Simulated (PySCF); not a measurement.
## Finite-field polarisability of Ga⁻ (gallium, charge -1)

[Ar] 3d10 4s2 4p2, high-spin 3P determinant. Calculation: PySCF 2.14, in def2-TZVPPD (7s5p5d1f, 54 functions); the non-relativistic Hamiltonian (point nucleus). Frozen: [Ar] 3d10. Energy changes in a uniform field (μhartree):

| axis | F (au) | HF | MP2 | CCSD | CCSD(T) |
| --- | --- | --- | --- | --- | --- |
| x | 0.0015 | -99.387 | -94.136 | -95.016 | -94.789 |
| x | 0.003 | -397.372 | -376.418 | -379.907 | -378.999 |
| y | 0.0011 | -95.498 | -89.932 | -90.076 | -89.582 |
| y | 0.0022 | -381.424 | -359.218 | -359.776 | -357.806 |

By symmetry the remaining axis equals y.

**Question.** Derive α along x at CCSD(T) from the two fields.

**Answer.** With ΔE = −αF²/2 − γF⁴/24, α = −(16 ΔE(F) − ΔE(2F))/(6F²) = 84.27 bohr³.

**Question.** And the mean polarisability at each level?

**Answer.** The components xx, yy, zz at CCSD(T) are 84.27, 148.1, 148.1, the third axis being equal by symmetry to one of the two computed. Means: HF 134.7, MP2 127.0, CCSD 127.5, CCSD(T) 126.9 bohr³.

The polarisability of an anion needs two sets of diffuse s and p functions; this basis lacks them, so these values show the method and not the converged property.
